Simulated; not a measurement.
The numbers below are computed, except where a source is named.
Fr61+, 26 electrons, occupied as [Ar] 3d8. Code: a radial shooting solver on a logarithmic mesh with Libxc functionals. Model: Dirac Kohn-Sham, BLYP, spin-unpolarised, spherical densities, finite nucleus; open shells fill j = l - 1/2 first; Fermi nuclear charge, rms radius 5.6951 fm.

Normalised radial functions P(r) = r R(r) (large component), r in bohr:

| r | 3p1/2 |
|---|---|
| 0.001905 | 0.1451 |
| 0.002114 | 0.1617 |
| 0.002365 | 0.1819 |
| 0.002645 | 0.2049 |
| 0.002935 | 0.2293 |
| 0.003283 | 0.2590 |
| 0.003642 | 0.2903 |
| 0.004074 | 0.3285 |
| 0.004521 | 0.3687 |
| 0.005056 | 0.4176 |
| 0.00561 | 0.4688 |
| 0.006275 | 0.5306 |
| 0.006963 | 0.5948 |
| 0.007788 | 0.6716 |
| 0.008642 | 0.7502 |
| 0.009666 | 0.8427 |
| 0.01081 | 0.9430 |
| 0.012 | 1.0422 |
| 0.01342 | 1.1542 |
| 0.01489 | 1.2607 |
| 0.01665 | 1.3747 |
| 0.01848 | 1.4759 |
| 0.02067 | 1.5738 |
| 0.02293 | 1.6480 |
| 0.02565 | 1.7010 |
| 0.02846 | 1.7163 |
| 0.03184 | 1.6853 |
| 0.03561 | 1.5935 |
| 0.03951 | 1.4444 |
| 0.0442 | 1.2068 |
| 0.04904 | 0.9107 |
| 0.05485 | 0.5116 |
| 0.06086 | 0.0741 |
| 0.06808 | -0.4522 |
| 0.07554 | -0.9687 |
| 0.08449 | -1.5207 |
| 0.09375 | -1.9930 |
| 0.1049 | -2.4160 |
| 0.1164 | -2.6944 |
| 0.1301 | -2.8421 |
| 0.1456 | -2.8188 |
| 0.1615 | -2.6502 |
| 0.1807 | -2.3373 |
| 0.2005 | -1.9639 |
| 0.2242 | -1.5245 |
| 0.2488 | -1.1282 |
| 0.2783 | -0.7552 |
| 0.3088 | -0.4809 |
| 0.3454 | -0.2696 |
| 0.3832 | -0.1432 |
| 0.4286 | -0.0648 |
| 0.4756 | -0.0277 |
| 0.532 | -0.0097 |

3p1/2: eigenvalue -7906.0 eV, 1 radial node at r = 0.0619 bohr, <r> = 0.146 bohr, 90 % of the charge inside 0.219 bohr.

Run time: the run behind this needed 0.09 s (wall time) on one thread (processor not recorded).
